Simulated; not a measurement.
Values are calculated unless marked as measured or tabulated.
Problem. The thorium ion Th11+ is in [Xe] 4f14 5d10 6s1. Code: a radial shooting solver on a logarithmic mesh with Libxc functionals. Model: scalar-relativistic Kohn-Sham, BLYP, spin-polarised, spherical densities, finite nucleus; Fermi nuclear charge, rms radius of each element as measured or else 0.836 A^(1/3) + 0.57 fm. Open shells are filled with parallel spins first. One electron is removed from 6s, 5s, 5p, 5d in turn, with full relaxation. Which removal costs least, and what does each cost?

Solution. 6s 185.80 eV; 5d 245.69 eV; 5p 348.66 eV; 5s 443.08 eV. The 6s electron leaves first.

Time and hardware: 5 timed runs behind this needed 0.37 to 0.56 s of wall time each (median 0.52 s), on one thread (processor not recorded).
